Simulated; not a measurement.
Consider the ligand exchange at the Si–N bond: `N[SiH](N)Cl` + CH₃OH → `CO[SiH](N)Cl` + NH₃.

Isolated molecules relaxed with PBE0-D4/def2-TZVP; ΔE leaves out vibrations. CCSD(T)/CBS adds triple-zeta CCSD(T) − MP2 to the extrapolated MP2 energy (def2 sets, frozen cores). This one scheme is used for every species. Functionals use def2-TZVPP. Each species was taken in one conformer, which may not be the lowest.

```json
{"level": "B2PLYP", "ΔE (kJ/mol)": "-42.8"}
{"level": "SCS-MP2/def2-QZVPP", "ΔE (kJ/mol)": "-43.4"}
```

(1) What does CCSD(T)/CBS give? (An estimate is asked.)

(2) What do rigid-rotor, harmonic-oscillator terms from PBE0-D4/def2-TZVP frequencies (298.15 K, 1 bar) make of the CCSD(T)/CBS value? (An estimate is asked.)

Largest T1 diagnostic among the species: 0.010.

Results:

(1) Computed: -42.5 kJ/mol. The listed levels differ from it by -0.3, -0.9 kJ/mol.

(2) The program gave: ΔZPE = -2.7 kJ/mol, ΔH = -42.3 kJ/mol, ΔS = -1 J/(mol·K), ΔG = -42.0 kJ/mol.

Leaving LDA and LC-ωPBE aside and taking each functional with its dispersion term where it has one, the values, not all of them listed here, spread over 7.0 kJ/mol, from B97M-V to HSE06-D4. The D4 term adds −3.2 kJ/mol with B3LYP and −2.0 kJ/mol with PBE0; it sums over pairs of atoms, weighted by their polarisabilities, and B3LYP, whose exchange is more repulsive, gets the larger term.

B3LYP here is the variant with VWN-RPA as its local correlation; programs differ in this.

CCSD(T)/CBS has its own doubt, a few kJ/mol and more with outer-core shells, so smaller differences from it don't rank the levels.

Wall times of runs on species here (4 to 11 atoms): LC-wPBE/def2-TZVPP single point, 0.75 s on 2 threads; B97M-V/def2-TZVPP single point (4 runs), 1.2 to 13 s each on 2 to 4 threads; MP2/def2-QZVPP single point (2 runs), 23 to 30 s each on 2 to 4 threads; PBE0-D4/def2-TZVP vibrational analysis (4 runs), 7.5 s to 2.7 min each on 2 to 4 threads. They ran on AMD EPYC 7R13 or Arm Neoverse V1 (where recorded). Some hosts were shared, so the times are rough. The program was a development build.
